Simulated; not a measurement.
Values are calculated unless marked as measured or tabulated.
The actinium ion Ac4+, configuration [Hg] 6p5 (the NIST ground configuration). Code: a radial shooting solver on a logarithmic mesh with Libxc functionals. Model: scalar-relativistic Kohn-Sham, PBE, spin-polarised, spherical densities, finite nucleus; open shells are filled with parallel spins first (spin-orbit coupling, left out, can overturn this in heavy ions); Fermi nuclear charge, rms radius 5.6697 fm.

Radial electron density D(r) = 4 pi r^2 rho(r):

r (bohr)   D(r) (e/bohr)    spin D(r)
0.0006539          10.32   -0.0000175
0.0007612          12.77   -0.0000212
0.0008791          15.58   -0.0000252
0.001015           18.95   -0.0000295
0.001182           23.19   -0.0000343
0.001365           27.94   -0.0000387
0.001576           33.49   -0.0000420
0.001835           40.28   -0.0000431
0.002119           47.64   -0.0000398
0.002448           55.89   -0.0000289
0.002849           65.48  -0.00000339
0.003291           75.26    0.0000424
0.003831           86.01     0.000127
0.004424           96.20     0.000261
0.00511            105.9     0.000475
0.005948           114.9     0.000829
0.00687            121.6      0.00134
0.007934           125.8      0.00210
0.009236           127.3      0.00326
0.01067            125.7      0.00481
0.01232            121.9      0.00690
0.01434            116.8      0.00977
0.01656            113.0       0.0131
0.01913            112.4       0.0169
0.02227            117.3       0.0209
0.02572            127.8       0.0239
0.0297             142.7       0.0253
0.03457            159.3       0.0237
0.03993            170.4       0.0186
0.04611            172.8       0.0108
0.05368            164.5      0.00216
0.062              150.6     -0.00205
0.07218            138.6      0.00247
0.08336            137.6       0.0164
0.09627            147.9       0.0346
0.1121             161.8       0.0459
0.1294             164.5       0.0389
0.1495             149.7       0.0168
0.174              122.3     -0.00125
0.201              102.2       0.0107
0.2321             99.69       0.0513
0.2702             110.7       0.0876
0.312              116.8       0.0750
0.3604             106.2       0.0241
0.4195             80.50     -0.00166
0.4845             56.31       0.0564
0.5595             41.98        0.163
0.6514             36.44        0.212
0.7523             33.29        0.134
0.8688             27.79      0.00916
1.011              20.24      0.00167
1.168              14.17        0.197
1.36               10.17        0.523
1.57               7.900        0.757
1.814              5.966        0.782
2.111              3.870        0.599
2.438              2.121        0.354
2.816             0.9351        0.161
3.278             0.3031       0.0522
3.786            0.07821       0.0133
4.373            0.01455      0.00239
5.09            0.001641     0.000253
5.879          0.0001341    0.0000190

D(r) has 4 maxima, at r = 0.00916, 0.0443, 0.123, 0.310 bohr, and minima at 0.0182, 0.0782, 0.219 bohr, inside which lie 1.85, 10.85, 30.04 electrons.

The calculation behind this took 0.31 s of wall time on one thread (processor not recorded).
